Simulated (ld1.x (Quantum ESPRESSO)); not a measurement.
**polonium: ultrasoft pseudisation with PBE, fully relativistic reference atom.**

```json
{
  "Element": "Po",
  "Generator": "ld1.x (Quantum ESPRESSO) 7.5",
  "Type": "ultrasoft",
  "Functional": "PBE",
  "Relativity": "fully relativistic",
  "Frozen core": "[Xe] 4f14 5d10",
  "Valence charge": "6",
  "Reference configuration": "6s2 6p4",
  "Partial waves": "6s (bound): rcut 1.55, rcutus 1.75 bohr; 6s channel at -0.6 Ry: rcut 1.55, rcutus 1.75 bohr; 6p (bound): rcut 2.10, rcutus 2.25 bohr; 6p channel at -0.05 Ry: rcut 2.10, rcutus 2.25 bohr; 6d channel at 0.4 Ry: rcut 1.65, rcutus 2.15 bohr; 6d channel at 0.8 Ry: rcut 1.65, rcutus 2.15 bohr",
  "Local potential": "all-electron potential smoothed inside 1.55 bohr (lloc = -2)",
  "Core correction": "none",
  "Augmentation charge": "built from norm-conserving waves at rcut, not smoothed further"
}
```

Open shells are filled in proportion to 2j + 1 (rel_dist='average').

Poles of the logarithmic derivatives, all-electron (AE) and pseudo (PS). s: poles at 0.1 (AE) and 0.1 (PS) Ry. p1/2: poles at 1.5 (AE) and 1.5 (PS) Ry. p3/2: poles at 2.4 (AE) and 2.4 (PS) Ry. d3/2: poles at -2.5 (AE) and -0.2, 4.0 (PS) Ry. d5/2: poles at -2.2 (AE) and 3.5 (PS) Ry. Test radius 2.46 bohr.

* Cutoffs needed: 12 Ry and 25 Ry (the cutoffs (Ry, on a coarse ladder) from which the occupation-weighted sum of valence levels, in a spherical-Bessel basis at the reference potential, stays within 10 and 1 mRy of its value at 400 Ry)
* Ghost test: ghost state, extra bound levels that the all-electron valence spectrum of the same l lacks: d3/2 at -1.45 eV; a true bound ghost makes a file unfit for plane-wave use (spherical-Bessel basis up to 400 Ry, 20 bohr box)
* Largest excitation error: +41 meV (all-electron minus pseudo) for 6s2 6p0, out of 7 test configurations
* Lowest eigenvalue of the overlap operator: 0.28 (p3/2 channel)

Run time: the run behind this took 2 s on one thread (processor not recorded).
